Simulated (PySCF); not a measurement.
These are PBE-D3(BJ)/def2-TZVP // B3LYP-D3(BJ)/def2-SVP in PySCF values and carry that method's errors. Isolated molecules, 0 K electronic values unless said otherwise. Excitations are Tamm–Dancoff values on a coarser integration grid. The basis has no diffuse functions, so Rydberg states are missing or too high.

Reference species (SMILES): `Cc1ccc2ccccc2n1` (neutral, multiplicity 1).

```
Quantity               Result
-------------------  --------
LUMO                 -2.29 eV
HOMO–LUMO gap         3.47 eV
S1 excitation (TDA)   3.62 eV
```

Changed species: `c1nc2c(cc1)ccc(c2)C`.

**Question.** Give the shifts of the LUMO, HOMO–LUMO gap and S1 excitation (TDA).

**Answer.** the LUMO falls by 0.04 eV, to -2.33 eV; the HOMO–LUMO gap falls by 0.03 eV, to 3.44 eV; the S1 excitation (TDA) decreases by 0.02 eV, to 3.60 eV.
